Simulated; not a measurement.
Saddle point of C3H12SeSi, singlet (C₃H₁₀Si (C[SiH](C)C) + H₂Se → C₃H₁₀SeSi ([CH3][Si]([CH3])([CH3])[SeH]) + H₂; bonds formed: Si1–Se7, H2–H6; bonds broken: Si1–H2, H6–Se7), PBE0-D4/def2-TZVP structure:

```json
{"atom": "Si1", "x (Å)": "0.0514", "y (Å)": "-0.0264", "z (Å)": "0.0679"}
{"atom": "H2", "x (Å)": "-0.6110", "y (Å)": "-1.3809", "z (Å)": "1.0218"}
{"atom": "C3", "x (Å)": "0.5501", "y (Å)": "1.3999", "z (Å)": "1.1516"}
{"atom": "C4", "x (Å)": "1.5241", "y (Å)": "-1.2079", "z (Å)": "0.0434"}
{"atom": "C5", "x (Å)": "-0.4117", "y (Å)": "0.1742", "z (Å)": "-1.7242"}
{"atom": "H6", "x (Å)": "-1.3035", "y (Å)": "-0.8325", "z (Å)": "1.0408"}
{"atom": "Se7", "x (Å)": "-2.5576", "y (Å)": "0.6766", "z (Å)": "0.7439"}
{"atom": "H8", "x (Å)": "0.2532", "y (Å)": "1.2073", "z (Å)": "2.1863"}
{"atom": "H9", "x (Å)": "1.6354", "y (Å)": "1.5306", "z (Å)": "1.1317"}
{"atom": "H10", "x (Å)": "0.0566", "y (Å)": "2.3184", "z (Å)": "0.8315"}
{"atom": "H11", "x (Å)": "1.8675", "y (Å)": "-1.4639", "z (Å)": "1.0490"}
{"atom": "H12", "x (Å)": "1.2990", "y (Å)": "-2.1371", "z (Å)": "-0.4880"}
{"atom": "H13", "x (Å)": "2.3564", "y (Å)": "-0.7225", "z (Å)": "-0.4804"}
{"atom": "H14", "x (Å)": "0.4906", "y (Å)": "0.1411", "z (Å)": "-2.3428"}
{"atom": "H15", "x (Å)": "-0.9547", "y (Å)": "1.1045", "z (Å)": "-1.8860"}
{"atom": "H16", "x (Å)": "-1.0592", "y (Å)": "-0.6487", "z (Å)": "-2.0377"}
{"atom": "H17", "x (Å)": "-3.1866", "y (Å)": "-0.1325", "z (Å)": "-0.3087"}
```

Energies are electronic, without zero-point energy. Barriers and step energies count from the start structure reached by relaxing down the imaginary mode; all methods use the PBE0-D4 structures, on which another method's saddle can fall below an end. Basis: def2-TZVPP, with def2-QZVPP for the basis limit; cores frozen in the correlated methods. Filled d shells of the heavier atoms are correlated. The def2 sets are not built for correlating such inner shells, so the correlated values are less sure here. B3LYP uses VWN-RPA correlation. Extrapolation: Hartree–Fock as exp(−7.88 √X), correlation as X^−2.97.

```
      method  barrier (eV)  step energy (eV)
       SPW92         1.334            -0.458
      PBE-D4         1.574            -0.534
     BLYP-D4         1.764            -0.497
   r2SCAN-D4         1.702            -0.534
      B97M-V             ?            -0.422
     PBE0-D4         1.747            -0.522
    B3LYP-D4         1.902            -0.479
  r2SCAN0-D4         1.816            -0.524
    BHLYP-D4         2.100            -0.466
CAM-B3LYP-D4             ?            -0.414
     wB97X-V         2.036            -0.469
     wB97M-V         1.938            -0.494
      B2PLYP         2.016            -0.453
    PBE-QIDH         1.898            -0.528
  RPA on PBE             ?            -0.425
          HF         2.691            -0.314
         MP2         1.919            -0.596
        CCSD         2.170            -0.429
     CCSD(T)         2.041            -0.473
```

Question: Fill in the withheld barriers. (An estimate is asked for; the value comes from the calculation.)

Answer: By the calculation: B97M-V 1.917; RPA on PBE 2.096; CAM-B3LYP-D4 2.053 eV. Each is the energy of the saddle less that of the start structure, by the same method.

For comparison, the barrier by CCSD(T) at an estimated basis limit (MP2 extrapolated from triple and quadruple zeta, plus CCSD(T) − MP2 in triple zeta) is 1.933 eV.

The T1 diagnostic stays at or below 0.011.

Labels in which every atom is bracketed show which atoms are joined, not bond orders.

For scale, one of the runs: CCSD(T)/def2-TZVPP, 351 basis functions, launched by `dft run in.yaml --threads 5 --pin off --events-out ev --progress --plain --max-ram 66560MiB --backend cuda --devices 0, --max-vram 37GiB`. The run took 18 s on 5 CPU threads of an AMD EPYC 7R13 and a share of one NVIDIA H100 (shared host), with 0.86 GiB of host memory at its peak.
